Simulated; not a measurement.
Reactions of `[NH2][AlH][CH]1CC1`.

Isolated molecules relaxed with PBE0-D4/def2-TZVP; ΔE leaves out vibrations. CCSD(T)/CBS adds triple-zeta CCSD(T) − MP2 to the extrapolated MP2 energy (def2 sets, frozen cores). This one scheme is used for every species. Functionals use def2-TZVPP. For Ge outer-core shells are correlated without core-valence functions, which leaves a few kJ/mol of doubt a bond. Scalar relativity is left out up to krypton. One conformer a species, not always the lowest.

```json
{"reaction": "`[NH2][AlH][CH]1CC1` + H₂O → `[NH2][AlH][OH]` + `C1CC1`", "CCSD(T)/CBS(def2) (kJ/mol)": "-133"}
{"reaction": "`[NH2][AlH][CH]1CC1` + `BO` → `[NH2][AlH][OH]` + `BC1CC1`", "CCSD(T)/CBS(def2) (kJ/mol)": "?"}
{"reaction": "`[NH2][AlH][CH]1CC1` + SiH₄ → `[SiH3]C1CC1` + `[NH2][AlH2]`", "CCSD(T)/CBS(def2) (kJ/mol)": "1"}
{"reaction": "`[NH2][AlH][CH]1CC1` + CH₃OH → `C[O][AlH][NH2]` + `C1CC1`", "CCSD(T)/CBS(def2) (kJ/mol)": "-130"}
{"reaction": "`[NH2][AlH][CH]1CC1` + `C#[C][GeH2][F]` → `[NH2][AlH][GeH2][F]` + `C#CC1CC1`", "CCSD(T)/CBS(def2) (kJ/mol)": "6"}
{"reaction": "`[NH2][AlH][CH]1CC1` + `C=N` → `C=[N][AlH][NH2]` + `C1CC1`", "CCSD(T)/CBS(def2) (kJ/mol)": "-64"}
{"reaction": "`[NH2][AlH][CH]1CC1` + `O[SiH2]F` → `[NH2][AlH][SiH2]O` + `FC1CC1`", "CCSD(T)/CBS(def2) (kJ/mol)": "?"}
{"reaction": "`[NH2][AlH][CH]1CC1` + `BC=O` → `[NH2][AlH][CH]=O` + `BC1CC1`", "CCSD(T)/CBS(def2) (kJ/mol)": "?"}
{"reaction": "`[NH2][AlH][CH]1CC1` + `NC#C[SiH3]` → `NC#[C][AlH][NH2]` + `[SiH3]C1CC1`", "CCSD(T)/CBS(def2) (kJ/mol)": "-33"}
{"reaction": "`[NH2][AlH][CH]1CC1` + CH₃NH₂ → `C[NH][AlH][NH2]` + `C1CC1`", "CCSD(T)/CBS(def2) (kJ/mol)": "-84"}
```

(1) Fill in the missing values. (An estimate is asked.)

Largest T1 diagnostic: 0.021, for `BC=O`.

Results:

(1) The calculation gave: `[NH2][AlH][CH]1CC1` + `BO` → `[NH2][AlH][OH]` + `BC1CC1`: -23.7 kJ/mol; `[NH2][AlH][CH]1CC1` + `O[SiH2]F` → `[NH2][AlH][SiH2]O` + `FC1CC1`: +254.9 kJ/mol; `[NH2][AlH][CH]1CC1` + `BC=O` → `[NH2][AlH][CH]=O` + `BC1CC1`: -19.3 kJ/mol.

Wall times of runs on species here (3 to 13 atoms): PBE0-D4/def2-TZVPP single point (25 runs), 0.2 to 5.5 s each on 2 to 4 threads; PBE0-D4/def2-TZVP relaxation (25 runs), 0.8 to 83 s each on 2 to 4 threads; CCSD(T)/def2-TZVPP single point (25 runs), 0.3 s to 11 min each on 2 to 4 threads, plus one NVIDIA H100 GPU for one of the runs; PBE0-D4/def2-TZVP vibrational analysis (23 runs), 0.8 s to 3.8 min each on 2 to 4 threads. They ran on various AMD EPYC and Arm Neoverse processors (where recorded). Some hosts and some GPUs were shared, so the times are rough. The program was a development build.
